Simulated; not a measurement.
Correlation energies from several functionals, in hartree. Species: Cd2+ [Kr] 4d10; Zn [Ar] 3d10 4s2; Lr3+ [Rn] 5f14; Fr80+ [He] 2s2 2p3; Mo+ [Kr] 4d5. All-electron calculation, non-relativistic Kohn-Sham, PBE, spin-polarised, spherical densities, point nucleus. Program: a radial shooting solver on a logarithmic mesh with Libxc functionals. Every spin shell is full or empty, so the densities are truly spherical. Functionals are evaluated on that one density, not self-consistently.

| functional | Cd2+ | Zn | Lr3+ | Fr80+ | Mo+ |
|---|---|---|---|---|---|
| PW92 | -4.4725 | -2.6529 | -10.980 | -0.95175 | -3.7982 |
| VWN5 | -4.4923 | -2.6653 | -11.023 | -0.95367 | -3.8159 |
| Wigner | -2.4778 | -1.5846 | -5.4642 | -0.30190 | -2.0750 |
| Chachiyo | -4.4135 | -2.6119 | -10.871 | -0.92687 | -3.7422 |
| PBE | -2.4916 | -1.4010 | -6.6199 | -0.23066 | -2.0738 |
| LYP | -2.3670 | -1.4303 | -5.6298 | -0.29736 | -1.9984 |
| revTPSS | -2.5215 | -1.4296 | -6.6601 | -0.24064 | -2.0996 |
| Tao-Mo | -2.4064 | -1.3362 | -6.5038 | -0.20494 | -1.9923 |

Cost: 5 timed runs behind this needed 0.07 to 0.32 s of wall time each (median 0.19 s), on one thread (processor not recorded).
